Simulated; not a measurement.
Q: Coulomb parameter of the 5f shell of the americium ion Am2+ in the model configuration [Rn] 5f5.5 7s1.5, as a second difference U = [E(n + 0.5) + E(n - 0.5) - 2 E(n)] / (0.5)^2 with all orbitals relaxed. "Bare": the charge of the atom changes with n. "Screened": the 7s shell takes up the change at fixed total charge, which measures U(5f,5f) + U(7s,7s) - 2 U(5f,7s). Method: scalar-relativistic Kohn-Sham, BLYP, spin-unpolarised, spherical densities, finite nucleus; Fermi nuclear charge, rms radius 5.9048 fm; computed with a radial shooting solver on a logarithmic mesh with Libxc functionals. Estimate both.

A: U(bare) = 13.802 eV, U(screened by 7s) = 4.220 eV, against the Slater integral F0(5f,5f) = 20.194 eV with frozen orbitals.

Timing: 5 timed runs behind this needed 0.17 s of wall time each, on one thread of Arm Neoverse V2. The hosts were shared with other jobs, which can slow a run.
